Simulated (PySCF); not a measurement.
Isomers of C7H12P2, mass 158.041 u with the commonest isotopes. Method: PBE0/pcSseg-1 in PySCF (dipole) on a GFN2-xTB geometry, gas phase. One conformer each, none proved a minimum here; rigid rotors.

Question: Order these by rotational constant A, smallest first.
A. `[CH2:1]=[CH:2]/[P:3]=[P:4]/[CH:5]1[CH2:6][CH2:7][CH2:8][CH2:9]1` with C1–C2–P3–P4 177°, P3–P4–C5–C6 -154°, P4–C5–C6–C7 -161°, C5–C6–C7–C8 27°, C6–C7–C8–C9 -2°, C7–C8–C9–C5 -23°
B. `[CH3:1][c:2]1[cH:3][cH:4][cH:5][p:6]1[P:7]([CH3:8])[CH3:9]` with C5–P6–P7–C8 -76°
C. `[CH:1]#[C:2][CH2:3]/[P:4]=[P:5]/[C:6]([CH3:7])([CH3:8])[CH3:9]` with C2–C3–P4–P5 109°
D. `[CH:1]#[C:2][CH2:3]/[P:4]=[P:5]/[C@H:6]([CH3:7])[CH2:8][CH3:9]` with C2–C3–P4–P5 -129°, P4–P5–C6–C7 62°, P5–C6–C8–C9 -60°
E. `[CH3:1]/[CH:2]=[CH:3]/[P:4]=[P:5]\[CH:6]1[CH2:7][CH2:8][CH2:9]1` with C2–C3–P4–P5 179°, P4–P5–C6–C7 76°, P5–C6–C7–C8 128°, C6–C7–C8–C9 -11°, C7–C8–C9–C6 11°, P5–C6–C9–C8 -130°
F. `[CH3:1][P:2]([CH3:3])[P:4]1[CH:5]=[CH:6][CH2:7][CH:8]=[CH:9]1` with C1–P2–P4–C5 180°, P2–P4–C5–C6 -130°, C5–C6–C7–C8 33°, C6–C7–C8–C9 -33°, P2–P4–C9–C8 130°
G. `[CH:1]#[C:2][CH2:3][P:4]([CH:5]=[CH2:6])[CH2:7][CH2:8][PH2:9]` with C2–C3–P4–C5 -54°, C3–P4–C5–C6 138°, C3–P4–C7–C8 69°, P4–C7–C8–P9 177°, C7–C8–P9–H -46° and 46°

Answer: G (1482 MHz), E (1742 MHz), B (1816 MHz), D (2047 MHz), F (2479 MHz), C (2638 MHz), A (4068 MHz).

Question: Order these by out-of-plane moment Σ m c² = (Ia + Ib − Ic)/2, largest first.
A. `[CH3:1][c:2]1[cH:3][cH:4][cH:5][p:6]1[P:7]([CH3:8])[CH3:9]` with C5–P6–P7–C8 -76°
B. `[CH3:1][P:2]([CH3:3])[P:4]1[CH:5]=[CH:6][CH2:7][CH:8]=[CH:9]1` with C1–P2–P4–C5 180°, P2–P4–C5–C6 -130°, C5–C6–C7–C8 33°, C6–C7–C8–C9 -33°, P2–P4–C9–C8 130°
C. `[CH2:1]=[CH:2]/[P:3]=[P:4]/[CH:5]1[CH2:6][CH2:7][CH2:8][CH2:9]1` with C1–C2–P3–P4 177°, P3–P4–C5–C6 -154°, P4–C5–C6–C7 -161°, C5–C6–C7–C8 27°, C6–C7–C8–C9 -2°, C7–C8–C9–C5 -23°
D. `[CH3:1]/[CH:2]=[CH:3]/[P:4]=[P:5]\[CH:6]1[CH2:7][CH2:8][CH2:9]1` with C2–C3–P4–P5 179°, P4–P5–C6–C7 76°, P5–C6–C7–C8 128°, C6–C7–C8–C9 -11°, C7–C8–C9–C6 11°, P5–C6–C9–C8 -130°
E. `[CH:1]#[C:2][P:3]([CH:4]1[CH2:5][CH2:6]1)[P:7]([CH3:8])[CH3:9]` with C2–P3–C4–C5 -162°, C2–P3–P7–C8 177°
F. `[CH:1]#[C:2][CH2:3]/[P:4]=[P:5]/[C:6]([CH3:7])([CH3:8])[CH3:9]` with C2–C3–P4–P5 109°
G. `[CH:1]#[C:2][CH2:3]/[P:4]=[P:5]/[C@H:6]([CH3:7])[CH2:8][CH3:9]` with C2–C3–P4–P5 -129°, P4–P5–C6–C7 62°, P5–C6–C8–C9 -60°
H. `[CH:1]#[C:2][CH2:3][P:4]([CH:5]=[CH2:6])[CH2:7][CH2:8][PH2:9]` with C2–C3–P4–C5 -54°, C3–P4–C5–C6 138°, C3–P4–C7–C8 69°, P4–C7–C8–P9 177°, C7–C8–P9–H -46° and 46°

Answer: H (119.43 u·Å²), F (88.96 u·Å²), G (71.57 u·Å²), A (50.71 u·Å²), B (38.96 u·Å²), E (38.64 u·Å²), C (35.11 u·Å²), D (28.40 u·Å²).

Question: Order these by dipole moment, smallest first.
A. `[CH2:1]=[CH:2]/[P:3]=[P:4]/[CH:5]1[CH2:6][CH2:7][CH2:8][CH2:9]1` with C1–C2–P3–P4 177°, P3–P4–C5–C6 -154°, P4–C5–C6–C7 -161°, C5–C6–C7–C8 27°, C6–C7–C8–C9 -2°, C7–C8–C9–C5 -23°
B. `[CH3:1]/[CH:2]=[CH:3]/[P:4]=[P:5]\[CH:6]1[CH2:7][CH2:8][CH2:9]1` with C2–C3–P4–P5 179°, P4–P5–C6–C7 76°, P5–C6–C7–C8 128°, C6–C7–C8–C9 -11°, C7–C8–C9–C6 11°, P5–C6–C9–C8 -130°
C. `[CH:1]#[C:2][CH2:3]/[P:4]=[P:5]/[C:6]([CH3:7])([CH3:8])[CH3:9]` with C2–C3–P4–P5 109°
D. `[CH:1]#[C:2][P:3]([CH:4]1[CH2:5][CH2:6]1)[P:7]([CH3:8])[CH3:9]` with C2–P3–C4–C5 -162°, C2–P3–P7–C8 177°
E. `[CH3:1][P:2]([CH3:3])[P:4]1[CH:5]=[CH:6][CH2:7][CH:8]=[CH:9]1` with C1–P2–P4–C5 180°, P2–P4–C5–C6 -130°, C5–C6–C7–C8 33°, C6–C7–C8–C9 -33°, P2–P4–C9–C8 130°
F. `[CH:1]#[C:2][CH2:3][P:4]([CH:5]=[CH2:6])[CH2:7][CH2:8][PH2:9]` with C2–C3–P4–C5 -54°, C3–P4–C5–C6 138°, C3–P4–C7–C8 69°, P4–C7–C8–P9 177°, C7–C8–P9–H -46° and 46°

Answer: E (0.18 D), A (0.51 D), D (0.69 D), C (1.09 D), F (1.25 D), B (3.62 D).

```json
{"SMILES": "C#CCP(C=C)CCP", "point group": "C1", "Ia (u·Å²)": "340.92", "Ib (u·Å²)": "751.06", "Ic (u·Å²)": "853.11", "κ": "-0.82", "μa (D)": "1.01", "μb (D)": "0.03", "μc (D)": "0.73"}
{"SMILES": "C=C/P=P/C1CCCC1", "point group": "C1", "Ia (u·Å²)": "124.23", "Ib (u·Å²)": "1027.08", "Ic (u·Å²)": "1081.08", "κ": "-0.99", "μa (D)": "0.43", "μb (D)": "0.26", "μc (D)": "0.03"}
{"SMILES": "C#CC/P=P/[C@H](C)CC", "point group": "C1", "Ia (u·Å²)": "246.88", "Ib (u·Å²)": "837.02", "Ic (u·Å²)": "940.77", "κ": "-0.91", "μa (D)": "1.17", "μb (D)": "0.15", "μc (D)": "0.16"}
{"SMILES": "CP(C)P1C=CCC=C1", "point group": "Cs", "Ia (u·Å²)": "203.86", "Ib (u·Å²)": "641.74", "Ic (u·Å²)": "767.69", "κ": "-0.86", "μa (D)": "0.18", "μb (D)": "0.00", "μc (D)": "0.00"}
{"SMILES": "C#CP(C1CC1)P(C)C", "point group": "C1", "Ia (u·Å²)": "346.55", "Ib (u·Å²)": "499.21", "Ic (u·Å²)": "768.48", "κ": "-0.11", "μa (D)": "0.02", "μb (D)": "0.69", "μc (D)": "0.03"}
{"SMILES": "C#CC/P=P/C(C)(C)C", "point group": "C1", "Ia (u·Å²)": "191.57", "Ib (u·Å²)": "894.82", "Ic (u·Å²)": "908.47", "κ": "-0.99", "μa (D)": "1.07", "μb (D)": "0.14", "μc (D)": "0.12"}
{"SMILES": "C/C=C/P=P\\C1CCC1", "point group": "C1", "Ia (u·Å²)": "290.18", "Ib (u·Å²)": "771.53", "Ic (u·Å²)": "1004.91", "κ": "-0.75", "μa (D)": "0.87", "μb (D)": "3.48", "μc (D)": "0.49"}
{"SMILES": "Cc1cccp1P(C)C", "point group": "C1", "Ia (u·Å²)": "278.34", "Ib (u·Å²)": "498.19", "Ic (u·Å²)": "675.10", "κ": "-0.50", "μa (D)": "0.66", "μb (D)": "0.40", "μc (D)": "0.11"}
```

Time and hardware: 8 timed runs behind this (PBE0/pcSseg-1 NMR shielding; inputs of 21 atoms) needed 37 s to 2.8 min of wall time each (median 78 s), on one thread of Arm Neoverse V1 (where recorded). Some hosts were shared with other jobs, which can slow a run.
